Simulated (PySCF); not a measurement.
# ³³S chemical shifts

Computed data (PySCF 2.14.0 with density-fitted response routines): structure optimised with GFN2-xTB, PBE0/pcSseg-1 with gauge-including orbitals. Non-relativistic Hamiltonian, one conformer, gas phase, rapidly exchanging positions averaged.

Shieldings were converted by a linear fit to measured shifts: ³³S (scatter 33.3 ppm rms vs sulfate, solution or neat liquid). A few per cent of atoms miss by over 2 rms, more outside the fitted compound classes.

(1) Give the ³³S shifts of `N[SiH2]S`, `FC1=CC[P@@H](=S)C1`, `N#C[SiH2][SiH2][Si@@H](N)S`.

(2) Order these by ³³S shift, lowest first.
A. N#C[Si@@H](S)N([SiH3])[SiH3]
B. [SiH3]c1nnsc1[SiH3]
C. Clc1cpcs1
D. FC1=CCC[P@H]1=S

## Answers

(1) 
```
                  compound             environment  δ (ppm)
                  N[SiH2]S  sulfur bonded to Si, H     -531
        FC1=CC[P@@H](=S)C1      sulfur bonded to P     -545
N#C[SiH2][SiH2][Si@@H](N)S  sulfur bonded to Si, H     -524
```

(2) D (-562 ppm, sulfur bonded to P), A (-520 ppm, sulfur bonded to Si, H), C (11 ppm, aromatic ring sulfur), B (252 ppm, aromatic ring sulfur).

Cost: 7 timed runs behind this (PBE0/pcSseg-1 NMR shielding; inputs of 8 to 15 atoms) needed 12 s to 1.8 min of wall time each (median 50 s), on one thread of various Arm Neoverse and Intel Xeon processors (where recorded). Some hosts were shared, so the times are rough.
